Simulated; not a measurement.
A set of 12 reactions (group exchange), with CCSD(T)/CBS values in kJ/mol:

```tsv
reaction	ΔE
`[AlH2][BH][Al]([Cl])[Br]` + `FCCl` → `[F][Al]([Cl])[Br]` + `[AlH2][BH]CCl`	-266.2
`[SeH][CH]1[CH2][GeH2]1` + `C1OCS1` → `[SeH]C1OCS1` + `[CH2]1[CH2][GeH2]1`	-8.8
`C[SiH](S)CF` + SiH₄ → `FC[SiH]([SiH3])S` + CH₄	3.3
`O=C[NH][SbH2]` + `CC[SiH3]` → `CC[SiH2][SbH2]` + `NC=O`	-38.4
`O[Si]1(Cl)CO1` + `[SnH4]` → `O[Si]1([SnH3])CO1` + HCl	74.4
`CN[SiH](F)Br` + `N[SiH3]` → `N[SiH2][SiH](F)Br` + CH₃NH₂	83.7
`[AlH2][NH][SiH2][GeH3]` + `[SiH3][SiH3]` → `[SiH3][SiH2][SiH2][GeH3]` + `[NH2][AlH2]`	33.5
`C=C(N)[O][GeH3]` + `BNC` → `CN[BH][GeH3]` + `C=C(N)O`	25.6
`BC(=C)NCF` + `CBI` → `BB(C)I` + `C=CNCF`	24.7
`C#C[O][SbH2]` + `N[SiH3]` → `N[SiH2][SbH2]` + `C#CO`	-15.0
`C[C](=N)[AlH2]` + `O=[CH][GeH2][Cl]` → `O=[CH][GeH2][AlH2]` + `CC(=N)Cl`	51.9
`C=CC(F)(F)Cl` + CH₄ → `C=CC(C)(F)Cl` + H–F	-29.5
```

Gas-phase electronic energies from the program, PBE0-D4/def2-TZVP geometries. CBS: MP2 limit from def2 TZ/QZ plus the TZ coupled-cluster correction, frozen cores. This one scheme is used for every species. Functionals use def2-TZVPP. B3LYP here is the variant with VWN-RPA as its local correlation; programs differ in this. Elements past krypton have def2 core potentials. For Br, Ge, I, Sb, Se, Sn outer-core shells are correlated without core-valence functions, which leaves a few kJ/mol of doubt a bond. Scalar relativity is left out up to krypton. Each species was taken in one conformer, which may not be the lowest. Close contacts that the SMILES don't draw, and that count in the energies: Cl···B 2.18 Å in `[AlH2][BH]CCl`; I···B 2.66 Å in `BB(C)I`.

(1) Give the mean, mean absolute and largest difference (level minus CCSD(T)/CBS, kJ/mol) for: PBE-D4, PBE0-D4, B3LYP-D4, ωB97X-V, PBE, PBE0, MP2/def2-TZVPP, CCSD/def2-TZVPP, CCSD(T)/def2-TZVPP, HF/def2-QZVPP, MP2/def2-QZVPP, SCS-MP2/def2-QZVPP, HF/CBS(def2), MP2/CBS(def2). (An estimate is asked.)

The largest T1 diagnostic in the set is 0.017, for `O=C[NH][SbH2]` (customary mark 0.02).

CCSD(T)/CBS is a level of theory with its own doubt, and the functionals carry their triple-zeta basis error, so these figures describe this set and don't rank the functionals.

Results:

(1) The program gave:
```
             level  mean  mean absolute  largest
            PBE-D4  -7.3           13.9     21.3
           PBE0-D4  -5.2           10.3     17.0
          B3LYP-D4   2.8            5.4     17.3
           ωB97X-V   4.7            5.1     18.2
               PBE  -6.0           13.8     23.7
              PBE0  -4.0           10.0     18.4
    MP2/def2-TZVPP   2.5            5.6    -15.4
   CCSD/def2-TZVPP   4.6            4.6      8.4
CCSD(T)/def2-TZVPP   3.0            3.0      6.5
     HF/def2-QZVPP  18.2           18.2     26.4
    MP2/def2-QZVPP   0.9            5.5    -19.5
SCS-MP2/def2-QZVPP   5.9            7.3     12.2
      HF/CBS(def2)  18.3           18.3     26.4
     MP2/CBS(def2)  -0.6            5.0    -20.7
```

Wall times of runs on species here (2 to 14 atoms): PBE-D4/def2-TZVPP single point (46 runs), 0.2 to 4 s each; B3LYP-D4/def2-TZVPP single point (46 runs), 0.25 to 7.5 s each; wB97X-V/def2-TZVPP single point (46 runs), 0.4 to 13 s each; MP2/def2-QZVPP single point (36 runs), 4.6 to 39 s each; PBE0-D4/def2-TZVP relaxation (45 runs), 0.65 s to 3.3 min each; PBE0-D4/def2-TZVP vibrational analysis (37 runs), 1.2 s to 3.8 min each. They ran on 2 to 8 threads of various AMD EPYC, Arm Neoverse and Intel Xeon processors (where recorded). Some hosts were shared with other jobs. The program was a development build.
